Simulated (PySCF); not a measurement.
[Hf(N(CH3)2)4], neutral singlet in the gas phase. 

Cartesian coordinates (Å):
```xyz
37

Hf     0.0067    -0.1617     0.1379
N     -1.5286     0.8732     1.0618
C     -1.4954     2.3206     0.9817
C     -2.6978     0.3664     1.7468
H     -2.3841     2.7427     0.4479
H     -1.4642     2.8037     1.9906
H     -0.5922     2.6673     0.4293
H     -2.7678     0.7435     2.7978
H     -3.6501     0.6630     1.2384
H     -2.6771    -0.7422     1.7907
N      1.7358     0.0586     1.2532
C      2.8379    -0.8353     0.9551
C      2.0077     0.9500     2.3597
H      3.7650    -0.2850     0.6555
H      3.1132    -1.4842     1.8245
H      2.5798    -1.5166     0.1124
H      2.2110     0.3968     3.3115
H      2.9010     1.5966     2.1709
H      1.1436     1.6210     2.5450
N     -0.5151    -2.1593     0.0025
C     -0.4849    -2.9372     1.2258
C     -0.8562    -2.9436    -1.1643
H     -1.4788    -3.3903     1.4684
H      0.2526    -3.7781     1.1833
H     -0.1993    -2.3007     2.0943
H     -0.1227    -3.7684    -1.3515
H     -1.8605    -3.4270    -1.0687
H     -0.8774    -2.3068    -2.0727
N      0.3353     0.5754    -1.7675
C     -0.8266     0.8043    -2.6044
C      1.5776     0.9666    -2.3976
H     -0.9423     1.8789    -2.8955
H     -0.7915     0.2138    -3.5542
H     -1.7615     0.5101    -2.0749
H      1.7598     0.4116    -3.3518
H      1.5995     2.0561    -2.6541
H      2.4382     0.7671    -1.7262
```
Charge 0, multiplicity 1.

All levels are single points at this geometry (PBE-D3(BJ)/def2-SVP); Pople sets use spherical d functions. Orbital energies aren't observables, and empty levels follow the basis.

PBE/6-31G* (LANL2DZ on Hf) in PySCF gives dipole (D) = 0.01.

Q: Estimate the dipole (D) from each of these levels: PBE-D3(BJ)/def2-TZVP in PySCF; TPSSh-D3(BJ)/def2-TZVP in PySCF; B3LYP/6-31G* (LANL2DZ on Hf) in PySCF; M06-2X/6-31G* (LANL2DZ on Hf) in PySCF; SVWN5/6-31G* (LANL2DZ on Hf) in PySCF.

A: 
| level | dipole (D) |
|---|---|
| PBE-D3(BJ)/def2-TZVP in PySCF | 0.01 |
| TPSSh-D3(BJ)/def2-TZVP in PySCF | 0.01 |
| B3LYP/6-31G* (LANL2DZ on Hf) in PySCF | 0.01 |
| M06-2X/6-31G* (LANL2DZ on Hf) in PySCF | 0.01 |
| SVWN5/6-31G* (LANL2DZ on Hf) in PySCF | 0.01 |
